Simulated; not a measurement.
`C#Cc1ccc(C#Cc2ccc(C#Cc3ccccc3)cc2)cc1`, relaxed as a singlet with RKS r2SCAN-D4/def2-SVP, starting from the GFN2-xTB geometry. Force threshold 0.03 eV/Å.

Single mean-field runs in def2-SVP are fitted with def2-universal-jkfit.

Start:

Cartesian coordinates in Å:
```
C 0.122 2.739 -9.846
C 0.108 2.419 -8.689
C 0.092 2.041 -7.326
C 0.576 0.790 -6.937
C 0.560 0.422 -5.608
C 0.061 1.297 -4.641
C 0.045 0.919 -3.280
C 0.030 0.591 -2.117
C 0.012 0.210 -0.757
C 1.103 0.494 0.068
C 1.085 0.123 1.395
C -0.025 -0.539 1.926
C -0.043 -0.918 3.287
C -0.056 -1.238 4.451
C -0.073 -1.617 5.813
C 0.411 -2.868 6.199
C 0.391 -3.234 7.530
C -0.106 -2.364 8.487
C -0.587 -1.120 8.108
C -0.574 -0.744 6.779
C -1.115 -0.824 1.101
C -1.097 -0.452 -0.226
C -0.425 2.548 -5.031
C -0.410 2.915 -6.360
H 0.133 3.019 -10.857
H 0.960 0.114 -7.687
H 0.933 -0.546 -5.305
H 1.960 1.006 -0.343
H 1.927 0.342 2.035
H 0.797 -3.542 5.448
H 0.764 -4.204 7.825
H -0.121 -2.654 9.527
H -0.976 -0.441 8.853
H -0.950 0.222 6.475
H -1.972 -1.337 1.513
H -1.940 -0.670 -0.866
H -0.814 3.223 -4.283
H -0.787 3.881 -6.664
```

```tsv
step	energy (eV)	largest force component (eV/Å)	SCF passes
1	-25078.3192	1.319	21
2	-25078.5195	0.249	21
3	-25078.5330	0.107	22
4	-25078.5332	0.018	16
```

Force components are those of the run's own axes.

End:

```xyz
38

C     0.123    2.773   -9.967
C     0.109    2.447   -8.793
C     0.093    2.066   -7.420
C     0.581    0.804   -7.017
C     0.565    0.432   -5.679
C     0.060    1.310   -4.693
C     0.043    0.929   -3.322
C     0.029    0.598   -2.143
C     0.011    0.216   -0.772
C     1.110    0.498    0.071
C     1.091    0.125    1.409
C    -0.025   -0.547    1.956
C    -0.043   -0.929    3.327
C    -0.057   -1.255    4.507
C    -0.075   -1.638    5.880
C     0.413   -2.901    6.279
C     0.394   -3.271    7.623
C    -0.108   -2.393    8.590
C    -0.593   -1.138    8.205
C    -0.579   -0.759    6.864
C    -1.124   -0.829    1.113
C    -1.106   -0.456   -0.225
C    -0.427    2.573   -5.097
C    -0.412    2.944   -6.436
H     0.134    3.059  -11.002
H     0.973    0.119   -7.774
H     0.944   -0.547   -5.374
H     1.978    1.016   -0.344
H     1.945    0.348    2.054
H     0.805   -3.583    5.520
H     0.775   -4.252    7.920
H    -0.120   -2.686    9.644
H    -0.987   -0.449    8.958
H    -0.956    0.220    6.558
H    -1.991   -1.347    1.528
H    -1.960   -0.679   -0.870
H    -0.819    3.258   -4.340
H    -0.790    3.923   -6.740
```

By distances, no bond broke or formed. The bond that changes most is C1–H25, from 1.05 to 1.07 Å (atoms count from 1).

No frequencies were taken in this run, so the end may be a saddle point.

It took 10 s on 2 threads of AMD EPYC 7R13 on a shared host and a share (18 GiB) of an NVIDIA H100 80GB HBM3.
